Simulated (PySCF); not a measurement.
Several molecules and their computed UV-vis stick spectra, shuffled. Theory: PySCF, TDDFT PBE0/def2-SVPD, vertical, gas phase, core orbitals frozen in the response. Geometries: PBE0-D3(BJ)/def2-SVP; one conformer of each isolated species. Triplets are in the Tamm–Dancoff approximation. Relativistic effects are left out although some hold elements past zinc.

A. `C=C[CH2][GaH][NH]C`
B. `B(C=C)P`
C. `[C@@]1(O[C@H]1C)(C#N)OC(C)=O`
D. `C=CC1=NC1`

Lowest singlet levels (six at most, fewer where fewer were computed) with oscillator strengths:

1. 4.44 eV (f 0.000); 5.63 eV (f 0.302); 6.91 eV (f 0.003); 7.06 eV (f 0.147); 7.44 eV (f 0.044); 7.61 eV (f 0.000); T1 3.23 eV
2. 4.10 eV (f 0.101); 5.50 eV (f 0.023); 5.62 eV (f 0.056); 5.87 eV (f 0.086); 6.33 eV (f 0.011); 6.61 eV (f 0.069); T1 2.97 eV
3. 4.95 eV (f 0.029); 5.28 eV (f 0.125); 5.70 eV (f 0.026); 5.96 eV (f 0.039); 6.30 eV (f 0.007); 6.58 eV (f 0.254); T1 4.01 eV
4. 5.85 eV (f 0.001); 7.13 eV (f 0.001); 7.34 eV (f 0.015); 7.45 eV (f 0.008); 7.50 eV (f 0.030); 7.58 eV (f 0.002); T1 5.29 eV

**Question.** Match each spectrum to its molecule.

**Answer.** 1 = D, 2 = B, 3 = A, 4 = C.
- A: S1 at 4.95 eV, HOMO→LUMO (61%), HOMO-1→LUMO (36%); Löwdin shares by element: HOMO carbon 31% or more, nitrogen 29%, gallium 9% (atoms not listed hold the other 31%); LUMO gallium 50%, nitrogen 11%, hydrogen 10% or more, carbon 10% or more (atoms not listed hold the other 19%); HOMO -6.67 and LUMO -0.63 eV.
- B: S1 at 4.10 eV, HOMO→LUMO (95%); Löwdin shares by element: HOMO phosphorus 55%, carbon 16%, boron 14%; LUMO carbon 40%, boron 33%, phosphorus 13%; HOMO -7.11 and LUMO -2.11 eV.
- C: S1 at 5.85 eV, HOMO→LUMO (90%); S1 has the pattern of n→π* at C=O; HOMO -8.81 and LUMO -0.65 eV.
- D: S1 at 4.44 eV, HOMO-1→LUMO (98%); Löwdin shares by element: HOMO carbon 47% or more, nitrogen 29% (atoms not listed hold the other 24%); LUMO carbon 66% or more, nitrogen 22%; HOMO -7.75 and LUMO -1.72 eV; point group Cs, 2 of its 6 listed states under f = 0.0005.

Time and hardware: 4 timed runs behind this (TDDFT PBE0/def2-SVPD; inputs of 10 to 17 atoms) took 25 s to 13 min of wall time each, on one thread (processor not recorded).
